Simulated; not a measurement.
C₂H₆MoO₂S, SMILES `C[O][Mo]([CH3])(=[O])=[S]`. Total charge 0; spin multiplicity 1. Mo takes the def2 core potential.

```xyz
12

C     1.712   -1.147    1.047
O     0.492   -0.973    0.370
Mo   -0.274    0.011   -0.977
C    -1.810    1.170   -0.144
O    -1.020   -0.931   -2.140
S     1.063    1.389   -1.856
H     1.505   -1.232    2.117
H     2.381   -0.301    0.871
H     2.189   -2.069    0.705
H    -2.313    1.752   -0.919
H    -1.395    1.845    0.608
H    -2.528    0.485    0.318
```

Q: What are the harmonic wavenumbers in cm⁻¹ at PBE0-D4/def2-TZVP (finite differences of forces, unscaled)? (Best estimate.)

A: the program gave: 60, 81, 94, 161, 173, 200, 244, 254, 276, 554, 574, 594, 669, 690, 1047, 1148, 1170, 1178, 1195, 1412, 1420, 1468, 1481, 1488, 3037, 3041, 3122, 3123, 3137, 3155.

Q: Is this a minimum?

A: Yes, all 30 modes are real.

Q: Give the ideal-gas thermochemistry at 298.15 K and 1 bar (rigid rotor, harmonic oscillator; point group C1, symmetry number 1).

A: Zero-point energy 216.8 kJ/mol; H(298) − E = 243.6 kJ/mol; entropy 404.7 J/(mol·K), of which translation 174.3, rotation 119.4, vibration 110.9; G(298) − E = 123.0 kJ/mol. Modes under 100 cm⁻¹ are hindered rotations or soft bends, so the harmonic entropy is rough.

Q: Rotational constants (cm⁻¹)?

A: 0.07397, 0.05643, 0.0449.

Wall times of runs on this molecule (12 atoms): PBE0-D4/def2-TZVP relaxation, 79 s; PBE0-D4/def2-TZVP vibrational analysis, 4.2 min. They ran on 4 threads of Arm Neoverse V2. The hosts were shared with other jobs. The program was a development build.
